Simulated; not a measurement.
Bk2+, 95 electrons, occupied as [Rn] 5f(5/2: 6, 7/2: 2) 7s1 (not the ground configuration).

Method: Dirac Kohn-Sham, PBE, spin-unpolarised, spherical densities, finite nucleus; Fermi nuclear charge, rms radius 5.82 fm (estimated from 0.836 A^(1/3) + 0.57 fm); computed with a radial shooting solver on a logarithmic mesh with Libxc functionals.

Energy parts (eV):
total: -876162.84
kinetic: 1104752.29
electron-nucleus: -2289097.11
Hartree: 322551.19
exchange-correlation: -14369.22

Orbitals (lengths in bohr, moments of r in powers of bohr; <r^-3> diverges for s and p1/2):
| orbital | occ. | eigenvalue (eV) | <1/r> | <r> | <r^2> | <r^-3> |
|---|---|---|---|---|---|---|
| 1s1/2 | 2 | -131718.5 | 135.0 | 0.01261 | 0.0002249 | - |
| 2s1/2 | 2 | -25123.94 | 34.58 | 0.05203 | 0.003282 | - |
| 2p1/2 | 2 | -24304.30 | 34.60 | 0.04177 | 0.002229 | - |
| 2p3/2 | 4 | -19308.26 | 24.24 | 0.05270 | 0.003388 | 42910 |
| 3s1/2 | 2 | -6462.941 | 12.50 | 0.1358 | 0.02127 | - |
| 3p1/2 | 2 | -6081.489 | 12.43 | 0.1271 | 0.01897 | - |
| 3p3/2 | 4 | -4914.433 | 9.677 | 0.1467 | 0.02503 | 10890 |
| 3d3/2 | 4 | -4309.250 | 9.581 | 0.1260 | 0.01865 | 1949 |
| 3d5/2 | 6 | -4079.908 | 9.059 | 0.1317 | 0.02024 | 1452 |
| 4s1/2 | 2 | -1710.689 | 5.367 | 0.2937 | 0.09752 | - |
| 4p1/2 | 2 | -1534.429 | 5.262 | 0.2909 | 0.09651 | - |
| 4p3/2 | 4 | -1222.087 | 4.319 | 0.3287 | 0.1228 | 2961 |
| 4d3/2 | 4 | -941.8271 | 4.144 | 0.3234 | 0.1205 | 503.0 |
| 4d5/2 | 6 | -885.4826 | 3.960 | 0.3344 | 0.1286 | 363.8 |
| 4f5/2 | 6 | -516.3777 | 3.713 | 0.3190 | 0.1185 | 92.82 |
| 4f7/2 | 8 | -501.0481 | 3.644 | 0.3243 | 0.1224 | 86.23 |
| 5s1/2 | 2 | -402.9866 | 2.420 | 0.6020 | 0.4053 | - |
| 5p1/2 | 2 | -331.5414 | 2.309 | 0.6219 | 0.4345 | - |
| 5p3/2 | 4 | -252.9866 | 1.952 | 0.7019 | 0.5530 | 740.9 |
| 5d3/2 | 4 | -147.9569 | 1.733 | 0.7731 | 0.6788 | 106.7 |
| 5d5/2 | 6 | -136.2372 | 1.661 | 0.8008 | 0.7282 | 75.87 |
| 5f5/2 | 6 | -23.6120 | 1.149 | 1.159 | 1.634 | 9.942 |
| 5f7/2 | 2 | -22.0556 | 1.117 | 1.194 | 1.739 | 8.955 |
| 6s1/2 | 2 | -73.0488 | 1.018 | 1.320 | 1.945 | - |
| 6p1/2 | 2 | -51.7387 | 0.9064 | 1.464 | 2.407 | - |
| 6p3/2 | 4 | -38.9129 | 0.7556 | 1.707 | 3.276 | 114.2 |
| 7s1/2 | 1 | -16.8458 | 0.3900 | 3.240 | 11.69 | - |

The highest occupied level is 7s1/2 at -16.846 eV. The electron density at the nucleus is 9.453e+06 e/bohr^3.

Cost: the calculation behind this took 0.22 s on one thread (processor not recorded).
